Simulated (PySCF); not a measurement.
C₄H₄ClF, SMILES CC(Cl)=C=CF. Heavy atoms are numbered as in [CH3:1][C:2]([Cl:3])=[C:4]=[CH:5][F:6]. Hydrogens are named by the atom that carries them.

Coordinates come from a B3LYP-D3(BJ)/def2-SVP optimisation. The structure was generated by enumeration, and PubChem lists no compound with its InChIKey, so it may never have been made.

The numbers are results of PBE0/def2-TZVP (PySCF), not measurements.

ESP charges are fitted to the potential on shells at 1.4 to 2.0 van der Waals radii. Atomic charges (e), one atom of each kind:

| atom | Mulliken | IAO | Löwdin | ESP fit | meta-Löwdin |
|---|---|---|---|---|---|
| C1 (CH3) | -0.35 | -0.43 | -0.28 | -0.51 | -0.34 |
| C2 | 0.01 | 0.02 | -0.44 | 0.21 | 0.05 |
| Cl3 | -0.10 | -0.04 | 0.37 | -0.11 | -0.06 |
| C4 | 0.01 | -0.09 | -0.10 | -0.14 | -0.10 |
| C5 (CH) | 0.04 | 0.14 | -0.27 | -0.02 | 0.15 |
| F6 | -0.17 | -0.27 | 0.17 | -0.11 | -0.26 |
| H on C1 | 0.14 | 0.17 | 0.14 | 0.18 | 0.14 |
| H on C5 | 0.14 | 0.17 | 0.14 | 0.16 | 0.14 |

Computed Mayer and Wiberg (Löwdin basis) orders of the bonds:
```json
[
 {"bond": "C1–C2", "Mayer": "0.98", "Wiberg": "1.29"},
 {"bond": "C2–Cl3", "Mayer": "1.12", "Wiberg": "1.58"},
 {"bond": "C2–C4", "Mayer": "1.81", "Wiberg": "1.98"},
 {"bond": "C4–C5", "Mayer": "1.83", "Wiberg": "2.06"},
 {"bond": "C5–F6", "Mayer": "1.11", "Wiberg": "1.75"}
]
```
